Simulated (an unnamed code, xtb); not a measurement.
Acid–base and redox partners of OS(=O)(=O)O. Isolated molecules, 0 K electronic values unless said otherwise. One relaxed conformer stands for each flexible species; it need not be the lowest. Strings in code marks are SMILES.

Quantity: proton affinity at 298 K, in kcal/mol. Thermal and zero-point terms are GFN2-xTB rigid-rotor harmonic values (xtb).

Level: frozen-core CCSD(T)/cc-pVTZ // PBE0-D3(BJ)/def2-TZVP (unnamed code).

```tsv
species	E (Ha)	H(298 K) − E (Ha)
`O=S(=O)(O)O` (O–S–O–H torsion -162°, O–S–O–H torsion -27°)	-699.42922	0.04214
`O=S(O)(O)=[OH+]` (O–S–O–H torsion -40°, O–S–O–H torsion -40°)	-699.71762	0.05185
H+	0	0.00236
```

**Question.** Work out the proton affinity at 298 K.

**Answer.** H = E + (H − E) for each species, with 5/2 RT for the lone particle. The enthalpy of the separated products less that of the bound species is 0.28104 Ha, or 176.4 kcal/mol.
